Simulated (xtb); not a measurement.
CH$_{3}$, charge +1, singlet, at a GFN2-xTB geometry (a state made from the parent by changing its charge). Base run: GFN0-xTB in xtb.

Input for xtb:
```
$ xtb mol.xyz --gfn 0 --chrg 1 --json

# file mol.xyz
4

C      0.00000000     0.00000000     0.00000000
H      1.08014530    -0.22160089     0.00160170
H     -0.73197963    -0.82463006    -0.00380554
H     -0.34816567     1.04623095     0.00220384
```

Each row names what was changed in the base input (with any setting that the change needs).

```json
[
 {"change": "base", "ΔE vs base (kcal/mol)": "0.000", "HOMO-LUMO gap (eV)": "4.38"},
 {"change": "etemp = 1000", "ΔE vs base (kcal/mol)": "0.000", "HOMO-LUMO gap (eV)": "4.38"},
 {"change": "acc = 0.0001", "ΔE vs base (kcal/mol)": "0.000", "HOMO-LUMO gap (eV)": "4.38"},
 {"change": "etemp = 3000", "ΔE vs base (kcal/mol)": "-0.007", "HOMO-LUMO gap (eV)": "4.38"},
 {"change": "etemp = 5000", "ΔE vs base (kcal/mol)": "-0.346", "HOMO-LUMO gap (eV)": "4.38"}
]
```
